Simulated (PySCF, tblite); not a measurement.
Isomers of C5H4N4. Computed with GFN2-xTB (tblite): harmonic, unscaled wavenumbers at the GFN2-xTB geometry, gas phase. This tight-binding method is rough: wavenumbers can miss measured ones by several per cent, in bad cases by 10 to 20. One conformer each.

Electronic energies: PBE0/pcSseg-1 single points on the GFN2-xTB geometries (PySCF, gas phase).

```csv
SMILES,"electronic energy, lowest = 0 (kJ/mol)"
Cc1nnncc1C#N,62.3
Cc1cnnnc1C#N,75.2
C=Cn1ncc(C#N)n1,15.2
Cc1cc(C#N)nnn1,73.1
C=Cc1n[nH]nc1C#N,0.0
```

Task: How do GFN2-xTB zero-point energies change the relative energies?

Result: 
```
          SMILES  ZPE (kJ/mol)  of it from modes above 1550 cm⁻¹  electronic (kJ/mol)  with ZPE, lowest = 0 (kJ/mol)  lowest mode (cm⁻¹)  rings
C=Cc1n[nH]nc1C#N         232.2                             100.7                  0.0                            0.0                  74      1
 C=Cn1ncc(C#N)n1         231.4                              99.7                 15.2                           14.4                  79      1
    Cc1nnncc1C#N         227.0                              86.9                 62.3                           57.1                  32      1
  Cc1cc(C#N)nnn1         227.0                              87.2                 73.1                           67.8                  33      1
    Cc1cnnnc1C#N         227.3                              86.8                 75.2                           70.3                  10      1
```

The zero-point energies span 5.2 kJ/mol, from `Cc1cc(C#N)nnn1` to `C=Cc1n[nH]nc1C#N`. The order is unchanged.

Task: And how do the electronic energies of GFN2-xTB itself compare?

Result: `C=Cc1n[nH]nc1C#N` 23.3; `C=Cn1ncc(C#N)n1` 0.0; `Cc1nnncc1C#N` 47.9; `Cc1cc(C#N)nnn1` 57.2; `Cc1cnnnc1C#N` 58.6 kJ/mol, lowest = 0. Against the energies above, taken from the same isomer `C=Cc1n[nH]nc1C#N`, the largest difference is 39.9 kJ/mol.

Task: What do entropy and thermal enthalpy add at 298.15 K and 1 bar (rigid rotor, harmonic oscillator, one conformer each)?

Result: 
```
          SMILES  point group  symmetry number  S (J/(mol K))  H − H(0) (kJ/mol)  ZPE + H − H(0) − TS (kJ/mol)
C=Cc1n[nH]nc1C#N           Cs                1          364.2              22.70                         146.3
 C=Cn1ncc(C#N)n1           Cs                1          362.6              22.56                         145.9
    Cc1nnncc1C#N           Cs                1          384.1              24.24                         136.7
  Cc1cc(C#N)nnn1           Cs                1          382.8              24.17                         137.0
```

Not tabulated: `Cc1cnnnc1C#N` (lowest mode only 10 cm⁻¹).

Wall time of the runs with 13 atoms in the input, where recorded: PBE0/pcSseg-1 NMR shielding in PySCF (5 runs), 18 to 64 s each. They ran on one thread of various Arm Neoverse and Intel Xeon processors (where recorded). Some hosts were shared with other jobs.
